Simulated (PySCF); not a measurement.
The PySCF input:
```python
from pyscf import gto, scf

mol = gto.Mole()
mol.atom = '''
    C     1.94560300    0.64114705    1.38862673
    C     1.45337247   -0.19707967    0.49176087
    Si   -0.29103373   -0.12795149   -0.22188279
    N    -1.28787722    0.67329383    0.93730031
    O    -0.81455440   -1.62758698   -0.59557474
    O    -0.35500907    0.69440943   -1.63789036
    H     1.35117034    1.44575851    1.78959181
    H     2.95467806    0.56500731    1.76623322
    H     2.09842456   -0.98942558    0.12982886
    H    -2.24565271    0.85118936    0.67715916
    H    -1.26018228    0.33088787    1.88300949
    H    -0.69077529   -1.94945809   -1.48421156
    H    -0.15539505    1.62532099   -1.63095867
'''
mol.basis = 'def2-svpd'
mol.verbose = 4
mol.max_memory = 1800
mol.build()

mf = scf.RHF(mol)
mf = mf.density_fit(auxbasis='def2-universal-jkfit')
mf.kernel()
```

### Question
Predict the dipole moment from PySCF with DF-HF/def2-SVPD.

### Answer
0.96 D

### Question
Estimate the total energy that DF-HF/def2-SVPD returns for this input.

### Answer
-572.755916 Ha

### Question
Give the number of basis functions at the level DF-HF/def2-SVPD.

### Answer
186

### Question
What HOMO energy does DF-HF/def2-SVPD give?

### Answer
-10.42 eV

### Question
Predict the Mulliken (on the basis functions themselves) charges in atom order from DF-HF/def2-SVPD.

### Answer
C1 0.20, C2 -0.41, Si3 2.25, N4 -0.32, O5 -1.02, O6 -0.88, H7 0.13, H8 -0.10, H9 -0.19, H10 -0.03, H11 0.00, H12 0.23, H13 0.15

### Question
What HOMO-LUMO gap does DF-HF/def2-SVPD give?

### Answer
12.53 eV
